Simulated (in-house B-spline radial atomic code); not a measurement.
# Ionising the einsteinium ion Es⁷⁺ with different functionals

Computed with an all-electron radial atomic-structure program (B-spline basis): four-component Dirac-Coulomb Hamiltonian, Fermi nucleus of rms radius 5.85048 fm, spin-restricted, spherical fractional occupations for the functionals, and exact exchange of hybrids averaged over the configuration. The ionisation energy is the difference of two self-consistent energies, [Rn] 5f6 → [Rn] 5f5, without Breit or QED terms; ε is the level of the shell that loses the electron (mean over j). The electron is taken from both j subshells in proportion to 2j + 1, so the result is a j average, not the step between ground levels.

```csv
method,rung,ΔSCF (eV),-ε(5f) (eV)
B97-1,global hybrid,115.94,108.29
BHandHLYP,global hybrid,?,?
CAM-B3LYP,range-separated hybrid,115.78,110.06
HSE06,range-separated hybrid,?,?
```

What does BHandHLYP give?

ΔSCF 115.38 eV, and -ε(5f) = 111.36 eV.

What does HSE06 give?

ΔSCF 115.88 eV, and -ε(5f) = 108.32 eV.

Among the functionals, which spreads more, the ΔSCF values or the orbital energies?

The orbital energies: ΔSCF values span about 0.56 eV and the orbital energies 3.06 eV; here energy differences depend much less on the functional than eigenvalues do.

How do they compare with the NIST value?

NIST lists 113 eV ± 2.1 (tabulated theory, ground level to ground level). Errors run from +2.48 to +3.04 eV; all lie within about twice that uncertainty, so the table can't rank the methods.

Timing: 4 timed runs behind this took 4.9 to 19 s of wall time each, on one thread (processor not recorded).
